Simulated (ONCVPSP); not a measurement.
**Hardness and transferability of assorted potentials**

Generated with ld1.x 7.5 (TM, RRKJ, ultrasoft, PAW), atompaw 4.2 or ONCVPSP 4.0.1. The cutoff is in Ry: for ld1.x and atompaw files where the sum of valence levels is converged to 10 mRy in a Bessel basis, for ONCV files where the hardest occupied wave has 1 mHa per electron of residual kinetic energy. The error is the largest all-electron minus pseudo excitation energy over each file’s own test configurations (ionisations up to +4, promotions, holes and added fractions of an electron), all of which were solved. The labels leave out finer settings (local radius, basis sizes, second energies), which also bear on the numbers. Spin-polarised tests are not counted. The rows are a selection from randomly drawn settings: files with unsolved tests, undetermined cutoffs or missed reference levels are left out.

A true bound ghost makes a file unfit for plane-wave use even where its test errors are small: the radial tests pick states by their node count and pass the ghost by.

| element | potential | cutoff (Ry) | largest error (meV) | bound ghosts |
| --- | --- | --- | --- | --- |
| Rb | ONCV, PBE, scalar-relativistic, rc 3.50/2.20/2.20 (spd), local d, core correction yes, reference 4p6 5s1, qcut 1.5/5.5/3.7, projectors 2/3/0 | 13 | -133 | s |
| Cd | ONCV, PW91, scalar-relativistic, rc 1.45/1.05/1.15 (spd), local smoothed, core correction yes, reference 4s2 4p6 4d10 5s2, qcut 7.6/8.5/7.5, projectors 2/2/2 | 346 | -13 | none |
| Pt | ONCV, LDA (Perdew-Zunger), scalar-relativistic, rc 1.45/1.50/1.55/0.85 (spdf), local smoothed, core correction no, reference 4f14 5s2 5p6 5d9 6s1, qcut 9.1/10.2/5.2/19.5, projectors 3/2/2/2 | 338 | -12 | none |
| Hg | ONCV, PBE, scalar-relativistic, rc 1.45/1.70/1.60/0.80 (spdf), local f, core correction no, reference 4f14 5s2 5p6 5d10 6s1.5, qcut 11/7.9/9.8/22.2, projectors 2/2/1/0 | 428 | -324 | s, p, d |
| Hg | ONCV, PBE, scalar-relativistic, rc 1.30/1.65/1.30 (spd), local smoothed, core correction yes, reference 5s2 5p6 5d10 6s2, qcut 9.8/6.6/8.3, projectors 2/1/2 | 73 | -187 | none |
| Po | ONCV, PBEsol, scalar-relativistic, rc 1.76/2.32/1.04 (spd), local smoothed, core correction yes, reference 5d10 6s2 6p4, qcut 3.1/3.5/7.6, projectors 2/2/3 | 55 | -38 | s, p, d |

**Question.** Fill in the row for Er: ONCV, revPBE, fully relativistic, rc 2.00/2.10/2.60 (spd), local smoothed, core correction yes, reference 5s2 5p6 5d1 6s1.5, qcut 5.5/7.3/4.8, projectors 2/2/1.

**Answer.** cutoff 27 Ry, largest error +27 meV, bound ghosts: none.

**Question.** Fill in the row for Np: ONCV, PBE, scalar-relativistic, rc 3.55/2.95/2.85/1.65 (spdf), local smoothed, core correction yes, reference 5f4 6p6 6d1 7s1.5 7p0.5, qcut 1.4/4.9/3.4/8.8, projectors 1/2/2/1.

**Answer.** cutoff 70 Ry, largest error -163 meV, bound ghosts: s.

Time and hardware: 8 timed runs behind this took 3 to 9.2 s of wall time each (median 6.5 s), on one thread (processor not recorded).
